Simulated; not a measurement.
Geometry (Å), basis cc-pVTZ:
```xyz
4

F     -1.55804    -1.01360    -0.02059
C     -0.85471     0.02550    -0.01886
F     -1.49426     1.10467    -0.04674
Br     0.93140    -0.02779     0.02055
```

Output of a run of the program:

```
WARN dft: RAYON_NUM_THREADS=1 ignored (pool sized by the plan → 1); use --threads N
Functional definition: HF
integrals: 0.08 GiB planned
495 factors; integrals over basis functions are off by at most 8.9e-1 eV
409 factors; integrals over basis functions are off by at most 1.3e2 eV
mean field: 0.39 GiB planned
mean field evaluation 1: about -76431.2733 eV, gradient 4.9e1 eV
mean field evaluation 2: about -76433.3922 eV, gradient 3.6e1 eV
mean field evaluation 4: about -76435.0073 eV, gradient 9.6e-1 eV
mean field evaluation 8: about -76435.0128 eV, gradient 1.8e-6 eV
mean field -76435.01280360 eV, -2808.9349110198 hartree, gradient 1.8e-6 eV, S^2 0.000000; 0 other end points of the search recorded, 0 dependent functions left out
17 core orbitals not correlated
reference -76435.01280360 eV, -2808.9349110198 hartree; 12, 12 occupied and 104, 104 virtual orbitals, 409 factors
second order -21.66092219 eV of doubles, -0.00000000 eV of singles
Total energy: -76456.67372579 eV, -2809.7309352281 hartree
```

**Question.** Write an input that produces this run.

**Answer.** Several could match; the one computed here: 
```yaml
crystal:
  periodic: [false, false, false]
  atoms:
    - {symbol: F, position_ang: [-1.55803598, -1.01360056, -0.02059180]}
    - {symbol: C, position_ang: [-0.85470957, 0.02550051, -0.01885510]}
    - {symbol: F, position_ang: [-1.49425997, 1.10466670, -0.04674259]}
    - {symbol: Br, position_ang: [0.93139774, -0.02778852, 0.02054686]}
basis:
  gaussian:
    orbitals: cc-pVTZ
    fitting: {mean_field: def2-universal-jkfit, correlation: cc-pVTZ-RIFIT.json}
total_charge: 1
magnetization: {spin_polarized: false}
correlation: {method: mp2, electrons: outside_noble_gas}
``` A basis named .json is the Basis Set Exchange file of that set.

Keys are those of the program.
